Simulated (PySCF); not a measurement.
Ligand exchange on a metal centre used in film growth or etching (MOX3, M = Nb). All species are isolated molecules in the gas phase. One relaxed conformer stands for each flexible species; it need not be the lowest.

The LUMO from two functionals at the same geometries (TPSS-D3(BJ)/def2-SVP), both in PySCF: PBE-D3(BJ)/def2-TZVP and B3LYP-D3(BJ)/def2-TZVP. B3LYP has the VWN-RPA correlation part, as in Gaussian. 

| species | B3LYP-D3(BJ)/def2-TZVP (eV) |
|---|---|
| X = F ([Nb(=O)(F)3]) | -2.81 |
| X = OCH3 ([Nb(=O)(OCH3)3]) | -0.73 |
| X = H ([Nb(=O)(H)3]) | -3.16 |
| X = SH ([Nb(=O)(SH)3]) | -2.87 |

### Question
What does PBE-D3(BJ)/def2-TZVP give for each?

### Answer

- X = F ([Nb(=O)(F)3]): -3.30
- X = OCH3 ([Nb(=O)(OCH3)3]): -1.31
- X = H ([Nb(=O)(H)3]): -3.74
- X = SH ([Nb(=O)(SH)3]): -3.39
Over these rows, drawn at random from the members with no instability flagged (it was tested for open shells, ions and some series alone), PBE minus B3LYP-D3(BJ): mean -0.54 eV, from -0.58 eV to -0.49 eV.
